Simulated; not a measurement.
Reactions of C3H6OSe, SMILES `C=C([SeH])CO`.

Gas-phase electronic energies from the program, PBE0-D4/def2-TZVP geometries. CCSD(T)/CBS adds triple-zeta CCSD(T) − MP2 to the extrapolated MP2 energy (def2 sets, frozen cores). This one scheme is used for every species. DFT in def2-TZVPP. B3LYP here is the variant with VWN-RPA as its local correlation; programs differ in this. For Se outer-core shells are correlated without core-valence functions, which leaves a few kJ/mol of doubt a bond. Scalar relativity is left out up to krypton. Each species was taken in one conformer, which may not be the lowest.

```json
{"reaction": "`C=C([SeH])CO` + `OPO` → `OP(O)[SeH]` + `C=CCO`", "CCSD(T)/CBS(def2) (eV)": "?"}
{"reaction": "`C=C([SeH])CO` + PH₃ → `P[SeH]` + `C=CCO`", "CCSD(T)/CBS(def2) (eV)": "-0.55"}
{"reaction": "`C=C([SeH])CO` + HCl → `C=C(Cl)[SeH]` + CH₃OH", "CCSD(T)/CBS(def2) (eV)": "0.46"}
{"reaction": "`C=C([SeH])CO` + H₂ → `C=C(C)[SeH]` + H₂O", "CCSD(T)/CBS(def2) (eV)": "-1.18"}
```

Q: Fill in the missing values. (Best estimate.)

A: Computed: `C=C([SeH])CO` + `OPO` → `OP(O)[SeH]` + `C=CCO`: -0.68 eV.

Largest T1 diagnostic: 0.013, for `OPO`.

Wall times of runs on species here (2 to 11 atoms): PBE0-D4/def2-TZVPP single point (12 runs), 0.05 to 4.9 s each; PBE0-D4/def2-TZVP vibrational analysis (11 runs), 0.15 s to 3.4 min each. They ran on 2 to 4 threads of various AMD EPYC, Arm Neoverse and Intel Xeon processors (where recorded). Some hosts were shared, and the program was a development build.
